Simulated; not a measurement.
Polarisability of the lawrencium ion Lr5+, [Rn] 5f12, at imaginary frequency. Calculated with a radial shooting solver on a logarithmic mesh with Libxc functionals: scalar-relativistic Kohn-Sham, PBE, spin-unpolarised, spherical densities, finite nucleus; Fermi nuclear charge, rms radius 5.95 fm (estimated from 0.836 A^(1/3) + 0.57 fm). Response by self-consistent Sternheimer equations with the Hartree and adiabatic LDA kernel, the relativistic mass of each level held fixed and spin-orbit coupling left out.

w (hartree),alpha1(iw) (bohr^3)
0.00266,3.914
0.0143,3.914
0.0360,3.912
0.0697,3.908
0.118,3.896
0.186,3.869
0.280,3.814
0.413,3.706
0.605,3.503
0.892,3.149
1.35,2.594
2.12,1.863
3.59,1.095
6.94,0.4686
17.5,0.1113

Static values: alpha1 = 3.914 bohr^3 (0.5800 angstrom^3; uncoupled 7.710). C6 = 23.81, triple-dipole C9 = 65.52 atomic units. One-pole (London) frequency 4 C6 / (3 alpha1^2) = 2.072 hartree, against 2.720 for minus the highest occupied eigenvalue.

The calculation behind this took 1.1 s of wall time on one thread (processor not recorded).
